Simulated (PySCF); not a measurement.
Method: delta-SCF UKS SCAN, pcX-2 on the ionised atom, pcseg-1 elsewhere, spin-free X2C (PySCF 2.14.0). Geometries: GFN2-xTB; isolated species, one conformer each. Values against the vacuum level.

(1) Order these sites by rising C 1s binding energy.
A. C1 in `[CH3:1][C:2]([CH3:3])=[S:4]`
B. C3 in `[F:1][CH2:2][CH:3]([F:4])[F:5]`
C. C3 in `[Cl:1][c:2]1[cH:3][cH:4][s:5][cH:6]1`
D. C2 in `[N:1]#[C:2][CH2:3][O:4][C:5]([F:6])([F:7])[F:8]`
E. C2 in `[Cl:1][c:2]1[cH:3][cH:4][cH:5][s:6]1`

## Answers

(1) C (290.69 eV), A (291.11 eV), E (292.14 eV), D (293.19 eV), B (296.25 eV).

From the lowest up, the atoms are bonded to: 2 C (aromatic in the SMILES) and H (290.69); C and 3 H (291.11); Cl, S (aromatic in the SMILES) and C (aromatic in the SMILES) (292.14); N (triple bond) and C (293.19); 2 F, C and H (296.25).

Run times: 5 timed runs behind this (inputs of 8 to 10 atoms) needed 14 to 52 s of wall time each (median 33 s), on one thread (processor not recorded).
